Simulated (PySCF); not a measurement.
## Spin-rotation constants: `InChI=1S/C2H4BClSe/c4-3-1-2-5/h1-3,5H/p-1/b2-1-`, charge -1

Geometry:
```json
{"atom": "Cl1", "x (Å)": "-2.800", "y (Å)": "0.949", "z (Å)": "0.610"}
{"atom": "B2", "x (Å)": "-1.951", "y (Å)": "-0.634", "z (Å)": "0.621"}
{"atom": "C3", "x (Å)": "-0.472", "y (Å)": "-0.845", "z (Å)": "0.651"}
{"atom": "C4", "x (Å)": "0.624", "y (Å)": "0.019", "z (Å)": "0.677"}
{"atom": "Se5", "x (Å)": "0.771", "y (Å)": "1.838", "z (Å)": "0.690"}
{"atom": "H6", "x (Å)": "-2.718", "y (Å)": "-1.583", "z (Å)": "0.600"}
{"atom": "H7", "x (Å)": "-0.178", "y (Å)": "-1.908", "z (Å)": "0.652"}
{"atom": "H8", "x (Å)": "1.601", "y (Å)": "-0.495", "z (Å)": "0.695"}
```

Total charge -1.

Method used: GIAO B3LYP/aug-pcSseg-1 magnetisability, rotational g tensor and spin-rotation constants, non-relativistic, gas phase in PySCF 2.14.0. Geometry: PBE0-D3(BJ)/def2-SVP.

The calculation is non-relativistic, which matters for the atoms heavier than Zn. For an ion the centre-of-mass motion in the field is neglected.

(1) Give the nuclear spin-rotation constants along the inertial axes (H = +C I·J) beside the isotropic shieldings.

(2) How do the rotational constants and the g tensor change when H6, H7, H8 are replaced by deuterium?

## Answers

(1) Rotational constants 4.4816, 1.2567, 0.9815 GHz. A star marks the isotopologue with that one atom substituted, in its own axes.
| atom | isotope | Caa (kHz) | Cbb (kHz) | Ccc (kHz) | mean (kHz) | σ (ppm) |
| --- | --- | --- | --- | --- | --- | --- |
| Cl1 | 35Cl | 1.692 | 0.262 | 0.080 | 0.678 | 773.5 |
| B2 | 11B | 1.434 | 0.477 | 0.192 | 0.701 | 52.9 |
| H6 | 1H | 0.253 | -0.055 | -0.064 | 0.044 | 26.0 |
| H7 | 1H | -0.365 | 0.167 | -0.093 | -0.097 | 24.9 |
| H8 | 1H | 0.218 | 0.047 | -0.054 | 0.070 | 20.7 |
| C3 | 13C* | 1.337 | 0.690 | 0.161 | 0.729 | 42.9 |
| C4 | 13C* | 2.982 | 0.761 | 0.167 | 1.303 | -52.0 |
| Se5 | 77Se* | 15.850 | 3.681 | 1.482 | 7.005 | 740.9 |

For the geometry as given, no vibrational averaging.

(2) Constants 3.9668, 1.2185, 0.9322 GHz; g -0.0808, -0.0311, -0.0179, against -0.0915, -0.0320, -0.0188 before.

Cost: a run of the PySCF calculation behind this (8 atoms in its input) needed 38 s of wall time on one thread of Arm Neoverse N1, with a peak memory of 0.83 GiB. The host was shared with other jobs.
